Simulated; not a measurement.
Values are calculated unless marked as measured or tabulated.
Th, configuration [Rn] 6d2 7s2 (the NIST ground configuration). Level of theory: Dirac Kohn-Sham, PBE, spin-unpolarised, spherical densities, point nucleus; open shells fill j = l - 1/2 first (a radial shooting solver on a logarithmic mesh with Libxc functionals).

Radial electron density D(r) = 4 pi r^2 rho(r):

```
   r/bohr * D(r) (the largest magnitude, 173, reaches the edge; | marks zero)
 0.001061 |      *
 0.001246 |        *
 0.001462 |          *
 0.001715 |            *
 0.002013 |               *
 0.002362 |                  *
 0.002772 |                     *
 0.003253 |                         *
 0.003817 |                             *
  0.00448 |                                 *
 0.005257 |                                    *
 0.006169 |                                       *
 0.007182 |                                         *
 0.008428 |                                           *
  0.00989 |                                           *
  0.01161 |                                          *
  0.01362 |                                        *
  0.01598 |                                      *
  0.01876 |                                      *
  0.02201 |                                       *
  0.02583 |                                          *
  0.03031 |                                               *
  0.03557 |                                                   *
  0.04174 |                                                      *
  0.04899 |                                                     *
  0.05749 |                                                 *
  0.06746 |                                             *
  0.07917 |                                           *
   0.0929 |                                              *
    0.109 |                                                   *
   0.1279 |                                                    *
   0.1501 |                                              *
   0.1762 |                                     *
   0.2068 |                               *
   0.2426 |                                 *
   0.2847 |                                    *
   0.3341 |                                   *
   0.3921 |                            *
   0.4601 |                   *
     0.54 |             *
   0.6337 |           *
   0.7436 |          *
   0.8727 |        *
    1.024 |     *
    1.192 |   *
    1.399 |  *
    1.642 |  *
    1.927 | *
    2.261 |*
    2.653 |*
    3.114 |*
    3.654 *
    4.288 *
    5.032 *
    5.905 *
    6.929 *
    8.132 *
    9.543 *
     11.2 *
    13.14 *
```

D(r) has 4 maxima, at r = 0.00920, 0.0434, 0.121, 0.301 bohr, and minima at 0.0186, 0.0767, 0.215 bohr, inside which lie 2.06, 10.92, 30.06 electrons.

The run behind this needed 0.28 s on one thread (processor not recorded).
